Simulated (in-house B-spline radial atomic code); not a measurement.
# RPA and G0W0 on r2SCAN0: Rf3+

Configuration [Rn] 5f14 7s1, highest spin, mean-field start r2SCAN0. Computed with a B-spline radial code for spherical atoms: all electrons, scalar-relativistic (spin-free one-electron X2C), finite nucleus, each spin shell either full or empty, empty states to l = 9 with an (l + 1/2)⁻⁴ tail; G0W0 by contour deformation at full frequency.

Without the two-electron picture change, the correlation of inner shells comes somewhat too large for so heavy an element.

RPA overbinds a lone outer s electron by self-correlation, and G0W0 tends to as well.

Command:
```bash
python run_gw.py task.json out
```
Settings (radii: box in bohr, nucleus in fm):
```
Z                        104
electrons                101
configuration            [Rn] 5f14 7s1
hamiltonian              x2c
method                   r2scan0
lmax                     9
rms_radius               5.95324
spin_polarised           True
box_radius               14.14
intervals                67
ion_configuration        [Rn] 5f14
```

Time taken, with all properties: 30 s on 1 thread of Arm Neoverse N1 (shared host).

Energies (hartree):

| term | value |
| --- | --- |
| mean-field total | -38525.06031 |
| Hartree-Fock functional on these orbitals | -38515.27523 |
| direct second order | -11.103 |
| second-order exchange | 2.67 |
| SOSEX correction | 2.5078 |

(1) What is the RPA correlation energy, and what remains with SOSEX?

Quasi-particle levels (eV):

```csv
level,occupied,mean field,Σx - vxc,Σc,QP weight,G0W0
7s up,yes,-29.123,-1.51,?,?,?
5f down,yes,-48.80,-7.28,1.53,0.897,-54.55
5f up,yes,-48.88,-7.25,1.52,0.894,-54.61
6d up,no,-25.578,4.75,-2.10,0.725,-22.920
```

G0W0 = mean field + (Σx - vxc) + Σc, with Σc (partial-wave tail included) taken at the quasi-particle energy. Only the outer levels were computed. Levels of low weight are left out.

(2) Where does G0W0 put 7s up?

(3) What does it cost to remove one electron (to [Rn] 5f14) by differences of total energies, each species on its own start (correlation terms add to the Hartree-Fock functional)?

## Answers

(1) RPA gives -9.7001 hartree (-2.61 eV per electron); RPA + SOSEX gives -7.1923, and the second-order doubles -8.4329 hartree (no singles). SOSEX takes back 26 % of the RPA value.

(2) At -32.28 eV, with Σc = -1.65 eV and a quasi-particle weight of 0.957. The tabulated removal energy is 31.87 ± 0.04 eV (NIST, tabulated theory); the calculation leaves out spin-orbit coupling, Breit and QED terms, and what these don't explain is the method's own error.

(3) r2SCAN0 31.51 eV, Hartree-Fock functional 30.48 eV, + RPA 32.14 eV, + RPA + SOSEX 31.59 eV, + second order 32.68 eV. Tabulated: 31.87 ± 0.04 eV (NIST, tabulated theory); the calculation leaves out spin-orbit coupling, Breit and QED terms, and what these don't explain is the method's own error.
